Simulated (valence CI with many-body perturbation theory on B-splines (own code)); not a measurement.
Energy levels of No20+

Calculated by relativistic CI+MBPT: four valence electrons over a frozen Dirac-Fock core [Xe] 4f14 5d10, radial functions for each j: 7 s, 7 p, 7 d, 7 f, 4 g, 2 h, with the one-electron correlation potential Σ1, the two-electron term Σ2, the three-electron term Σ3, Breit, model QED; selected CI, second order for the rest, scaled by the run's own slope (own B-spline code, finite nucleus).

No measured spectrum was set against this ion. As an estimate, terms of the open shell hold to a few per cent of their energy, and close levels can change places; configurations with another count of f electrons can be misplaced by thousands of cm⁻¹.

Levels 181 to 212 of 212, with energies above the lowest level, (5f5/2^2 6s^2) J=4. "Leading %" is the weight of the configuration and term that name the level; weights of strongly mixed levels are sums over their largest components and can fall short. In the jj column 3d3/2^4 stands for four electrons in 3d with j = 3/2.

| No. | Configuration | Term | J | E (eV) | Leading % | g | Leading jj | Second component |
| --- | --- | --- | --- | --- | --- | --- | --- | --- |
| 181 | 5f4 | 3P | 0 | 48.001 | 90 |  | 5f5/2^2 5f7/2^2 (96 %) | 9 % 5f4 5D |
| 182 | 5f4 | 3F | 2 | 48.076 | 30 | 0.854 | 5f5/2^2 5f7/2^2 (86 %) | 22 % 5f4 5G |
| 183 | 5f4 | 5D | 2 | 48.256 | 41 | 1.242 | 5f5/2^2 5f7/2^2 (61 %) | 18 % 5f4 3F |
| 184 | 5f4 | 3I | 6 | 48.337 | 57 | 1.049 | 5f5/2^2 5f7/2^2 (90 %) | 30 % 5f4 3H |
| 185 | 5f4 | 3I | 7 | 48.883 | 52 | 1.065 | 5f5/2^2 5f7/2^2 (85 %) | 26 % 5f4 1K |
| 186 | 5f4 | 3F | 3 | 49.037 | 33 | 1.165 | 5f5/2^2 5f7/2^2 (65 %) | 29 % 5f4 3D |
| 187 | 5f4 | 3H | 6 | 49.215 | 50 | 1.078 | 5f5/2^2 5f7/2^2 (60 %) | 27 % 5f4 1I |
| 188 | 5f4 | 3K | 7 | 49.295 | 64 | 1.023 | 5f5/2 5f7/2^3 (79 %) | 17 % 5f4 5I |
| 189 | 5f4 | 3H | 4 | 49.383 | 27 | 1.100 | 5f5/2^2 5f7/2^2 (78 %) | 19 % 5f4 3G |
| 190 | 5f4 | 3M | 10 | 49.492 | 66 | 1.065 | 5f5/2^2 5f7/2^2 (85 %) | 33 % 5f4 1N |
| 191 | 5f4 | 3K | 6 | 49.706 | 43 | 1.064 | 5f5/2^2 5f7/2^2 (63 %) | 37 % 5f4 5G |
| 192 | 5f4 | 5I | 8 | 49.727 | 35 | 1.075 | 5f5/2 5f7/2^3 (70 %) | 28 % 5f4 3M |
| 193 | 5f4 | 3H | 4 | 49.774 | 50 | 0.954 | 5f5/2^2 5f7/2^2 (57 %) | 18 % 5f4 3G |
| 194 | 5f4 | 3G | 4 | 50.039 | 46 | 1.079 | 5f5/2^2 5f7/2^2 (52 %) | 14 % 5f4 3H |
| 195 | 5f4 | 3H | 5 | 50.057 | 48 | 1.076 | 5f5/2^2 5f7/2^2 (67 %) | 18 % 5f4 3G |
| 196 | 5f4 | 3F | 3 | 50.085 | 47 | 1.018 | 5f5/2^2 5f7/2^2 (70 %) | 29 % 5f4 3G |
| 197 | 5f2 6s 6p | 3P° | 1 | 50.151 | 61 | 1.331 | 5f7/2^2 6s 6p1/2 (90 %) | 21 % 5f2 6s 6p 1P° |
| 198 | 5f4 | 3I | 5 | 50.242 | 29 | 1.012 | 5f5/2^2 5f7/2^2 (54 %) | 27 % 5f4 1H |
| 199 | 5f4 | 3F | 2 | 50.634 | 45 | 1.002 | 5f5/2^2 5f7/2^2 (60 %) | 19 % 5f4 1D |
| 200 | 5f4 | 3G | 3 | 50.661 | 35 | 1.079 | 5f5/2^2 5f7/2^2 (59 %) | 29 % 5f4 5D |
| 201 | 5f 6s 6p2 | 3F° | 2 | 50.960 | 41 | 0.634 | 5f5/2 6s 6p1/2^2 (96 %) | 36 % 5f 6s 6p2 5G° |
| 202 | 5f4 | 3D | 1 | 51.099 | 53 | 0.790 | 5f5/2 5f7/2^3 (96 %) | 34 % 5f4 3P |
| 203 | 5f4 | 1L | 8 | 51.106 | 50 | 1.058 | 5f5/2^2 5f7/2^2 (95 %) | 47 % 5f4 3K |
| 204 | 5f4 | 3F | 3 | 51.183 | 53 | 1.147 | 5f5/2 5f7/2^3 (80 %) | 28 % 5f4 3D |
| 205 | 5f4 | 5D | 0 | 51.202 | 44 |  | 5f5/2^2 5f7/2^2 (79 %) | 35 % 5f4 3P |
| 206 | 5f4 | 3F | 2 | 51.291 | 38 | 1.137 | 5f5/2 5f7/2^3 (69 %) | 31 % 5f4 3P |
| 207 | 5f4 | 3L | 9 | 51.293 | 69 | 1.078 | 5f5/2 5f7/2^3 (99 %) | 31 % 5f4 3M |
| 208 | 5f4 | 3G | 4 | 51.393 | 56 | 1.016 | 5f5/2 5f7/2^3 (49 %) | 18 % 5f4 3H |
| 209 | 5f4 | 3K | 7 | 51.427 | 66 | 1.054 | 5f5/2^2 5f7/2^2 (93 %) | 30 % 5f4 3I |
| 210 | 5f4 | 3H | 6 | 51.454 | 50 | 1.088 | 5f5/2 5f7/2^3 (62 %) | 24 % 5f4 3I |
| 211 | 5f3 6p | 5K | 5 | 51.527 | 23 | 0.932 | 5f5/2^3 6p1/2 (47 %) | 19 % 5f4 3H |
| 212 | 5f 6s 6p2 | 3F° | 3 | 51.597 | 29 | 1.082 | 5f5/2 6s 6p1/2^2 (93 %) | 17 % 5f 6s 6p2 5G° |

Where two levels of one J and parity lie close, their mixing, g and order are uncertain.

The calculation behind this took 5.4 min (wall time) on one thread of Intel Xeon at 2.3 GHz. The host was shared with other jobs.
